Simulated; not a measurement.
# Nudged elastic band run: CH₄NNaSi

The input (input.yaml):

```yaml
crystal:
  periodic: [false, false, false]
  atoms:
    - { symbol: "N", position_ang: [-0.887374, 1.761019, 0.091429] }
    - { symbol: C, position_ang: [-0.056095, 0.919338, -0.421532] }
    - { symbol: Si, position_ang: [0.458058, -0.824056, 0.198994] }
    - { symbol: Na, position_ang: [-0.790078, -2.828863, -1.267127] }
    - { symbol: H, position_ang: [-1.244744, 1.385417, 0.994191] }
    - { symbol: H, position_ang: [0.391629, 1.228554, -1.401857] }
    - { symbol: H, position_ang: [1.977543, -0.848614, 0.11518] }
    - { symbol: H, position_ang: [0.15106, -0.792795, 1.690722] }
basis:
  gaussian: { orbitals: def2-SVP }
hamiltonian:
  xc: pbe
neb:
  order_check: false
  images: 9
  f_tol: 0.5
  max_iterations: 60
  final_atoms:
    - { symbol: "N", position_ang: [-0.20982472, 1.9166569, -0.42409112] }
    - { symbol: C, position_ang: [-0.6398256, 0.78574399, 0.02194093] }
    - { symbol: Si, position_ang: [0.31344593, -0.85655299, 0.30905163] }
    - { symbol: Na, position_ang: [-0.20055946, -2.69251167, -1.71489735] }
    - { symbol: H, position_ang: [0.81923254, 1.85807504, -0.57257281] }
    - { symbol: H, position_ang: [-1.74274287, 0.73868073, 0.21798432] }
    - { symbol: H, position_ang: [1.76483472, -0.42249137, 0.46797681] }
    - { symbol: H, position_ang: [-0.10456154, -1.32760062, 1.6946076] }
  initial_path:
    images:
      - { positions_ang: [[-0.887374, 1.761019, 0.091429], [-0.056095, 0.919338, -0.421532], [0.458058, -0.824056, 0.198994], [-0.790078, -2.828863, -1.267127], [-1.244744, 1.385417, 0.994191], [0.391629, 1.228554, -1.401857], [1.977543, -0.848614, 0.11518], [0.15106, -0.792795, 1.690722]] }
      - { positions_ang: [[-0.8193301, 1.7544662, 0.07825806], [-0.11532824, 0.84827667, -0.42646117], [0.46315894, -0.83989381, 0.23435757], [-0.69864698, -2.71846705, -1.38713732], [-1.01274832, 1.48102957, 0.98151274], [0.14962438, 1.06403362, -1.40613108], [1.94799254, -0.75876041, 0.23369198], [0.08527677, -0.83068481, 1.69190922]] }
      - { positions_ang: [[-0.75128619, 1.74791341, 0.06508712], [-0.17456148, 0.77721535, -0.43139034], [0.46825989, -0.85573162, 0.26972114], [-0.60721595, -2.60807109, -1.50714765], [-0.78075264, 1.57664215, 0.96883448], [-0.09238025, 0.89951324, -1.41040516], [1.91844209, -0.66890681, 0.35220397], [0.01949354, -0.86857462, 1.69309643]] }
      - { positions_ang: [[-0.68324229, 1.74136061, 0.05191618], [-0.23379473, 0.70615402, -0.43631951], [0.47336083, -0.87156943, 0.30508471], [-0.51578493, -2.49767514, -1.62715797], [-0.54875696, 1.67225472, 0.95615623], [-0.33438487, 0.73499286, -1.41467924], [1.88889163, -0.57905322, 0.47071595], [-0.04628969, -0.90646443, 1.69428365]] }
      - { positions_ang: [[-0.61519838, 1.73480781, 0.03874525], [-0.29302797, 0.63509269, -0.44124868], [0.47846178, -0.88740724, 0.34044828], [-0.42435391, -2.38727918, -1.74716829], [-0.31676127, 1.7678673, 0.94347797], [-0.5763895, 0.57047248, -1.41895333], [1.85934117, -0.48919962, 0.58922794], [-0.11207292, -0.94435424, 1.69547086]] }
      - { positions_ang: [[-0.54715448, 1.72825502, 0.02557431], [-0.35226121, 0.56403136, -0.44617785], [0.48356272, -0.90324504, 0.37581186], [-0.33292289, -2.27688323, -1.86717862], [-0.08476559, 1.86347987, 0.93079971], [-0.81839412, 0.4059521, -1.42322741], [1.82979072, -0.39934603, 0.70773992], [-0.17785615, -0.98224405, 1.69665808]] }
      - { positions_ang: [[-0.47968853, 1.76593539, -0.06435878], [-0.40977409, 0.60837389, -0.35255409], [0.44953937, -0.89390663, 0.36245981], [-0.3064502, -2.36000892, -1.83672236], [0.09603403, 1.86239891, 0.63012521], [-1.00326387, 0.47249783, -1.09498506], [1.81679952, -0.4039751, 0.6597873], [-0.16319723, -1.05131537, 1.69624798]] }
      - { positions_ang: [[-0.41222257, 1.80361577, -0.15429186], [-0.46728697, 0.65271641, -0.25893034], [0.41551601, -0.88456822, 0.34910776], [-0.27997751, -2.4431346, -1.80626611], [0.27683366, 1.86131794, 0.3294507], [-1.18813362, 0.53904355, -0.76674272], [1.80380832, -0.40860417, 0.61183468], [-0.14853831, -1.12038668, 1.69583789]] }
      - { positions_ang: [[-0.34475662, 1.84129615, -0.24422495], [-0.52479985, 0.69705894, -0.16530658], [0.38149265, -0.87522981, 0.33575572], [-0.25350483, -2.52626029, -1.77580986], [0.45763329, 1.86023698, 0.0287762], [-1.37300337, 0.60558928, -0.43850037], [1.79081712, -0.41323324, 0.56388205], [-0.13387939, -1.18945799, 1.69542779]] }
      - { positions_ang: [[-0.27729067, 1.87897652, -0.33415804], [-0.58231272, 0.74140146, -0.07168282], [0.34746929, -0.8658914, 0.32240367], [-0.22703214, -2.60938598, -1.7453536], [0.63843291, 1.85915601, -0.27189831], [-1.55787312, 0.672135, -0.11025803], [1.77782592, -0.4178623, 0.51592943], [-0.11922047, -1.25852931, 1.69501769]] }
      - { positions_ang: [[-0.20982472, 1.9166569, -0.42409112], [-0.6398256, 0.78574399, 0.02194093], [0.31344593, -0.85655299, 0.30905163], [-0.20055946, -2.69251167, -1.71489735], [0.81923254, 1.85807504, -0.57257281], [-1.74274287, 0.73868073, 0.21798432], [1.76483472, -0.42249137, 0.46797681], [-0.10456154, -1.32760062, 1.6946076]] }
```

Launched with:

```bash
$ dft run input.yaml --threads 1 --pin off --max-ram 2048MiB --backend cpu --events-out ev --progress --plain --runs-dir out
```

Output, in part (warnings, iteration lines, the closing report on the highest movable image, with atoms numbered from 0):

```
NEB end point (image 0): max|allowed force component| = 8.012e-3 eV/Å (the criterion of neb.relax_end_points is 1.000e-1)
NEB end point (image 10): max|allowed force component| = 1.104e-2 eV/Å (the criterion of neb.relax_end_points is 1.000e-1)
NEB iter   1: max|band force component| = 1.323e1 eV/Å  barrier→ = 4.1156 eV  barrier← = 4.1156 eV  Δτ_max = 0.1989 Å  (314 SCF iters)
NEB iter   2: max|band force component| = 2.408e0 eV/Å  barrier→ = 0.5308 eV  barrier← = 0.5308 eV  Δτ_max = 0.1937 Å  (291 SCF iters)
NEB iter   3: max|band force component| = 1.690e0 eV/Å  barrier→ = 0.4559 eV  barrier← = 0.4559 eV  Δτ_max = 0.1963 Å  (279 SCF iters)
NEB iter   4: max|band force component| = 1.596e0 eV/Å  barrier→ = 0.2561 eV  barrier← = 0.2561 eV  Δτ_max = 0.1223 Å  (307 SCF iters)
NEB iter   5: max|band force component| = 5.915e-1 eV/Å  barrier→ = 0.1832 eV  barrier← = 0.1832 eV  Δτ_max = 0.1985 Å  (274 SCF iters)
NEB iter   6: max|band force component| = 2.945e-1 eV/Å  barrier→ = 0.1510 eV  barrier← = 0.1510 eV  CI = image 5  Δτ_max = 0.0000 Å  (536 SCF iters)
Total energy: -14868.24131873 eV, -546.3977904076 hartree
Atom 0 at    -0.488836     1.921653     0.142902 Å, force     0.000414     0.026364     0.062957 eV/Å
Atom 1 at    -0.447390     0.771662    -0.425195 Å, force     0.014012     0.002532    -0.058138 eV/Å
Atom 2 at     0.367920    -0.887722     0.200135 Å, force    -0.045792    -0.002235    -0.051955 eV/Å
Atom 3 at    -0.022628    -2.881387    -1.688976 Å, force     0.028336    -0.050394     0.019276 eV/Å
Atom 4 at    -0.006300     1.874367     1.063449 Å, force     0.026656    -0.013069     0.027261 eV/Å
Atom 5 at    -0.943889     0.728430    -1.427094 Å, force    -0.054056     0.035247    -0.061861 eV/Å
Atom 6 at     1.784675    -0.460935     0.553139 Å, force     0.056814     0.014993     0.006692 eV/Å
Atom 7 at    -0.243553    -1.066068     1.581640 Å, force    -0.026385    -0.013439     0.055768 eV/Å
Dipole moment:    -0.065984    -1.369775    -0.902658 e Å
```

The run converged. The threshold of 0.5 eV/Å is loose, so the images may lie well off the minimum-energy path. The order of the stationary point at the top wasn't checked.

Final band (atoms are numbered from 1 in the order of the input):

| image | path coordinate (Å) | energy (kcal/mol) | dihedral N1–C2–Si3–H7 (°) |
| --- | --- | --- | --- |
| 0 | 0.00 | 0.0 | -133 |
| 1 | 0.49 | 0.2 | -119 |
| 2 | 0.97 | 0.9 | -104 |
| 3 | 1.46 | 2.0 | -88 |
| 4 | 1.95 | 3.0 | -70 |
| 5 | 2.44 | 3.5 | -52 |
| 6 | 2.92 | 3.0 | -36 |
| 7 | 3.41 | 2.0 | -19 |
| 8 | 3.89 | 1.0 | -3 |
| 9 | 4.38 | 0.3 | 10 |
| 10 | 4.87 | 0.0 | 23 |

Run time: 120 s on 1 thread of Intel(R) Xeon(R) Platinum 8488C (Sapphire Rapids), on a shared host, peak memory 0.26 GiB.
